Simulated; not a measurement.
Stretching the Ga1–H2 bond in CH5GaO (SMILES [CH3][GaH][OH]) (multiplicity 1 held, fragments rigid). Energies count from the point at 1.570 Å.
Geometry at that point (charge 0, multiplicity 1):
| atom | x (Å) | y (Å) | z (Å) |
|---|---|---|---|
| Ga | -0.2039 | -0.2009 | -0.1879 |
| H | -1.1241 | -1.1816 | -0.9986 |
| C | 0.2337 | 1.6848 | -0.5235 |
| H | 0.7101 | 1.7996 | -1.4987 |
| H | 0.9079 | 2.0550 | 0.2475 |
| H | -0.6724 | 2.2933 | -0.5268 |
| O | 0.5892 | -0.8806 | 1.2853 |
| H | 0.3833 | -1.8034 | 1.4613 |

Restricted levels (R-, RO-) in cc, def2 and unpolarised 6-31G sets keep to the state of the molecule at rest. Unrestricted levels (U-) break spin symmetry where that is lower. Curves can end on different states.

Cores are frozen in the correlated methods. Filled d and f shells under p-block atoms count as core.

Run with Gaussian orbitals. Each number belongs to the level named beside it.

Q: One of these levels gives 68.73 kcal/mol for the energy at R = 5.025 Å. Which?
A. R-CCSD/cc-pVDZ
B. U-MP2/cc-pVDZ
C. R-MP2/cc-pVDZ
D. R-CCSD(T)/cc-pVDZ

A: D, R-CCSD(T)/cc-pVDZ. The others give 110.32 (R-MP2/cc-pVDZ), 77.04 (U-MP2/cc-pVDZ), 90.95 (R-CCSD/cc-pVDZ). This far out, restricted coupled cluster breaks down: R-CCSD ends too high and the (T) correction overshoots, pulling R-CCSD(T) too low, so both values show a failure of the method and are not the bond's true energy.

Doubts at one or more of the structures used: a restricted determinant that unrestricted orbitals would lower (R-MP2/cc-pVDZ, R-CCSD/cc-pVDZ, R-CCSD(T)/cc-pVDZ); a spin-contaminated determinant (U-MP2/cc-pVDZ); other coupled-cluster roots lie near (R-CCSD/cc-pVDZ, R-CCSD(T)/cc-pVDZ); T1 above 0.05 (R-CCSD/cc-pVDZ, R-CCSD(T)/cc-pVDZ).
